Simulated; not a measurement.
Reaction (formal exchange of groups at the Si–Ge bond): `F[SiH]([AlH2])[GeH3]` + `[AlH2][Cl]` → `F[SiH]([AlH2])[AlH][Cl]` + GeH₄

Program: an electronic-structure code. Geometries: PBE0-D4/def2-TZVP. ΔE: electronic, gas phase. CCSD(T)/CBS adds triple-zeta CCSD(T) − MP2 to the extrapolated MP2 energy (def2 sets, frozen cores). This one scheme is used for every species. Functionals use def2-TZVPP. B3LYP here is the variant with VWN-RPA as its local correlation; programs differ in this. For Ge outer-core shells are correlated without core-valence functions, which leaves a few kJ/mol of doubt a bond. Scalar relativity is left out up to krypton. One conformer a species, not always the lowest. Close contacts that the SMILES don't draw, and that count in the energies: Cl···Al 2.51 Å in `F[SiH]([AlH2])[AlH][Cl]`.

Question: Is it downhill or uphill in electronic energy at CCSD(T)/CBS, and by how much? (An estimate is asked.)

Answer: Computed: Downhill: ΔE = -6.9 kJ/mol.

Question: What do these levels give: BLYP-D4, B3LYP-D4, r2SCANh-D4, ωB97X-V, BLYP, r2SCANh, HF/def2-SVP, MP2/def2-SVP, HF/def2-QZVPP, MP2/def2-QZVPP, HF/CBS(def2), MP2/CBS(def2)? (Best estimate.)

Answer: Computed: BLYP-D4 -6.9, B3LYP-D4 -5.5, r2SCANh-D4 -13.7, ωB97X-V -7.5, BLYP 1.0, r2SCANh -12.9, HF/def2-SVP 13.3, MP2/def2-SVP -5.2, HF/def2-QZVPP 18.3, MP2/def2-QZVPP -5.5, HF/CBS(def2) 18.3, MP2/CBS(def2) -5.0 kJ/mol.

Largest T1 diagnostic among the species: 0.013.

In def2-TZVPP, CCSD(T) changes the Hartree–Fock value by −26.5 kJ/mol (the triples alone add −5.3 kJ/mol) and MP2 changes it by −24.6 kJ/mol. From PBE to PBE0 (25 % exact exchange), in def2-TZVPP and without D4, ΔE moves by +3.6 kJ/mol. Leaving LDA and LC-ωPBE aside and taking each functional with its dispersion term where it has one, the values, not all of them listed here, spread over 20.0 kJ/mol, from PBE-D4 to B2PLYP. LDA lies −16.7 kJ/mol from PBE without D4.

Wall-clock times of runs on species here (4 to 10 atoms): BLYP-D4/def2-TZVPP single point (4 runs), 0.4 to 3 s each on 2 to 4 threads; LC-wPBE/def2-TZVPP single point (3 runs), 0.55 to 3.5 s each on 4 threads; CCSD(T)/def2-QZVPP single point (2 runs), 4.3 to 33 s each on 2 to 4 threads; PBE0-D4/def2-TZVP vibrational analysis (4 runs), 2.9 s to 2.7 min each on 2 to 4 threads. They ran on various Arm Neoverse and Intel Xeon processors (where recorded). Some hosts were shared, so the times are rough. The program was a development build.
